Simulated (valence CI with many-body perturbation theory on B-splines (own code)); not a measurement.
**E1 line list for Sg101+**

Method: relativistic CI+MBPT: three valence electrons over a frozen Dirac-Fock core [He], radial functions for each j: 11 s, 11 p, 9 d, 7 f, 5 g, 2 h, 1 i, with the one-electron correlation potential Σ1 (screened to all orders), the two-electron term Σ2, the three-electron term Σ3, Breit, model QED; selected single and double excitations, second order for the rest (own B-spline code, finite nucleus).

No measured spectrum was set against this ion. As an estimate, large intervals hold to a few tenths of a per cent, small ones and those within an open d or f shell to about a per cent.

Lines 51 to 100 of 282 in falling wavelength, among levels below 37134 eV, chosen from the strongest by gf and those to the six lowest levels. Wavelengths and rates use the calculated energies. Electric multipoles are in the length gauge, E1 and E2 with the static RPA response of the core. Weak lines are less certain than strong ones. Lines between different terms over intervals too small for the method are left out, as are lines whose strength nearly cancels. The highest levels of a list are the least certain.

Levels are named by their leading jj configuration (3d3/2^4 stands for four electrons in 3d with j = 3/2), which in mixed levels can hold well under half, so a name can repeat and another be missing. Letters in brackets count levels of one name in rising energy.

| λ vac (Å) | Upper | Lower | A (s⁻¹) | S (a.u.) |
| --- | --- | --- | --- | --- |
| 4.733 | (2s 2p1/2 3d3/2) J=3/2 [b] | (2s 2p1/2 3p1/2) J=3/2 | 2.23e+13 | 4.66e-03 |
| 4.723 | (2p1/2^2 3p3/2) J=3/2 | (2p1/2^2 3s) J=1/2 | 7.25e+13 | 1.51e-02 |
| 4.682 | (2s 2p1/2 3p3/2) J=3/2 [a] | (2s 2p1/2 3s) J=1/2 [a] | 6.93e+13 | 1.40e-02 |
| 4.679 | (2s^2 3p3/2) J=3/2 | (2s^2 3s) J=1/2 | 7.66e+13 | 1.55e-02 |
| 4.678 | (2s 2p1/2 3p3/2) J=5/2 | (2s 2p1/2 3s) J=3/2 | 7.64e+13 | 2.32e-02 |
| 4.658 | (2s 2p1/2 3p3/2) J=3/2 [b] | (2s 2p1/2 3s) J=3/2 | 3.47e+13 | 6.93e-03 |
| 1.998 | (2p1/2^2 4p1/2) J=1/2 | (2p1/2^2 3d3/2) J=3/2 | 1.63e+14 | 1.28e-03 |
| 1.997 | (2s^2 4p1/2) J=1/2 | (2s^2 3d3/2) J=3/2 | 1.40e+14 | 1.10e-03 |
| 1.996 | (2s 2p1/2 4p1/2) J=1/2 [a] | (2s 2p1/2 3d3/2) J=3/2 [a] | 1.57e+14 | 1.23e-03 |
| 1.996 | (2s 2p1/2 4p1/2) J=3/2 | (2s 2p1/2 3d3/2) J=5/2 | 1.18e+14 | 1.85e-03 |
| 1.992 | (2s 2p1/2 4s) J=3/2 | (2s 2p1/2 3p3/2) J=3/2 [b] | 9.55e+13 | 1.49e-03 |
| 1.990 | (2p1/2^2 4s) J=1/2 | (2p1/2^2 3p3/2) J=3/2 | 4.25e+14 | 3.31e-03 |
| 1.990 | (2s 2p1/2 4s) J=1/2 [a] | (2s 2p1/2 3p3/2) J=3/2 [a] | 4.29e+14 | 3.33e-03 |
| 1.989 | (2s 2p1/2 4s) J=3/2 | (2s 2p1/2 3p3/2) J=5/2 | 3.28e+14 | 5.09e-03 |
| 1.989 | (2s 2p1/2 4s) J=1/2 [b] | (2s 2p1/2 3p3/2) J=1/2 | 1.87e+14 | 1.45e-03 |
| 1.987 | (2s^2 4s) J=1/2 | (2s^2 3p3/2) J=3/2 | 4.40e+14 | 3.41e-03 |
| 1.987 | (2s 2p1/2 4s) J=1/2 [b] | (2s 2p1/2 3p3/2) J=3/2 [b] | 2.46e+14 | 1.90e-03 |
| 1.849 | (2s 2p1/2 4p3/2) J=5/2 | (2s 2p1/2 3d5/2) J=7/2 | 5.34e+13 | 9.99e-04 |
| 1.782 | (2s 2p1/2 4f5/2) J=3/2 | (2s 2p1/2 3d5/2) J=3/2 | 7.44e+13 | 8.32e-04 |
| 1.780 | (2s 2p1/2 4f5/2) J=5/2 [b] | (2s 2p1/2 3d5/2) J=5/2 [b] | 6.61e+13 | 1.11e-03 |
| 1.778 | (2s 2p1/2 4f5/2) J=5/2 [a] | (2s 2p1/2 3d5/2) J=5/2 [a] | 9.05e+13 | 1.51e-03 |
| 1.777 | (2s 2p1/2 4f5/2) J=7/2 | (2s 2p1/2 3d5/2) J=7/2 | 8.86e+13 | 1.96e-03 |
| 1.777 | (2s^2 4f5/2) J=5/2 | (2s^2 3d5/2) J=5/2 | 9.48e+13 | 1.57e-03 |
| 1.764 | (2s 2p1/2 4f7/2) J=7/2 [a] | (2s 2p1/2 3d5/2) J=5/2 [b] | 7.45e+13 | 1.61e-03 |
| 1.755 | (2s 2p1/2 4f7/2) J=5/2 | (2s 2p1/2 3d5/2) J=3/2 | 1.27e+15 | 2.04e-02 |
| 1.753 | (2s 2p1/2 4f7/2) J=7/2 [b] | (2s 2p1/2 3d5/2) J=5/2 [b] | 1.29e+15 | 2.74e-02 |
| 1.753 | (2s 2p1/2 4f7/2) J=5/2 | (2s 2p1/2 3d5/2) J=5/2 [b] | 1.53e+14 | 2.44e-03 |
| 1.751 | (2s 2p1/2 4f7/2) J=7/2 [a] | (2s 2p1/2 3d5/2) J=5/2 [a] | 1.40e+15 | 2.97e-02 |
| 1.750 | (2s^2 4f7/2) J=7/2 | (2s^2 3d5/2) J=5/2 | 1.46e+15 | 3.10e-02 |
| 1.750 | (2s 2p1/2 4f7/2) J=9/2 | (2s 2p1/2 3d5/2) J=7/2 | 1.47e+15 | 3.89e-02 |
| 1.749 | (2s 2p1/2 4f7/2) J=7/2 [b] | (2s 2p1/2 3d5/2) J=7/2 | 1.23e+14 | 2.60e-03 |
| 1.741 | (2s 2p1/2 4f7/2) J=7/2 [b] | (2s 2p1/2 3d5/2) J=5/2 [a] | 6.70e+13 | 1.39e-03 |
| 1.687 | (2s 2p1/2 4d3/2) J=3/2 [a] | (2s 2p1/2 3p3/2) J=3/2 [a] | 1.31e+14 | 1.24e-03 |
| 1.686 | (2s 2p1/2 4d3/2) J=5/2 | (2s 2p1/2 3p3/2) J=5/2 | 1.19e+14 | 1.69e-03 |
| 1.684 | (2s^2 4d3/2) J=3/2 | (2s^2 3p3/2) J=3/2 | 1.37e+14 | 1.29e-03 |
| 1.660 | (2s 2p1/2 4f5/2) J=5/2 [a] | (2s 2p1/2 3d3/2) J=3/2 [b] | 1.21e+14 | 1.64e-03 |
| 1.652 | (2s 2p1/2 4f5/2) J=3/2 | (2s 2p1/2 3d3/2) J=1/2 | 1.11e+15 | 9.91e-03 |
| 1.651 | (2s 2p1/2 4f5/2) J=5/2 [b] | (2s 2p1/2 3d3/2) J=3/2 [b] | 1.13e+15 | 1.50e-02 |
| 1.650 | (2s 2p1/2 4f5/2) J=3/2 | (2s 2p1/2 3d3/2) J=3/2 [b] | 3.40e+14 | 3.02e-03 |
| 1.647 | (2s 2p1/2 4f5/2) J=5/2 [a] | (2s 2p1/2 3d3/2) J=3/2 [a] | 1.36e+15 | 1.80e-02 |
| 1.647 | (2s^2 4f5/2) J=5/2 | (2s^2 3d3/2) J=3/2 | 1.46e+15 | 1.93e-02 |
| 1.647 | (2s 2p1/2 4f5/2) J=7/2 | (2s 2p1/2 3d3/2) J=5/2 | 1.47e+15 | 2.58e-02 |
| 1.646 | (2s 2p1/2 4f5/2) J=5/2 [b] | (2s 2p1/2 3d3/2) J=5/2 | 2.46e+14 | 3.26e-03 |
| 1.638 | (2s 2p1/2 4f5/2) J=5/2 [b] | (2s 2p1/2 3d3/2) J=3/2 [a] | 1.09e+14 | 1.42e-03 |
| 1.636 | (2s 2p1/2 4d5/2) J=3/2 | (2s 2p1/2 3p3/2) J=1/2 | 5.54e+14 | 4.79e-03 |
| 1.635 | (2s 2p1/2 4d5/2) J=5/2 [b] | (2s 2p1/2 3p3/2) J=3/2 [b] | 6.24e+14 | 8.08e-03 |
| 1.635 | (2s 2p1/2 4d5/2) J=3/2 | (2s 2p1/2 3p3/2) J=3/2 [b] | 1.72e+14 | 1.49e-03 |
| 1.634 | (2s 2p1/2 4d5/2) J=5/2 [a] | (2s 2p1/2 3p3/2) J=3/2 [a] | 7.40e+14 | 9.57e-03 |
| 1.634 | (2s 2p1/2 4d5/2) J=7/2 | (2s 2p1/2 3p3/2) J=5/2 | 7.42e+14 | 1.28e-02 |
| 1.633 | (2s 2p1/2 4d5/2) J=5/2 [b] | (2s 2p1/2 3p3/2) J=5/2 | 1.14e+14 | 1.47e-03 |

Run time: the calculation behind this took 2.3 min of wall time on one thread of Intel Xeon Platinum 8375C (Ice Lake). The host was shared with other jobs.
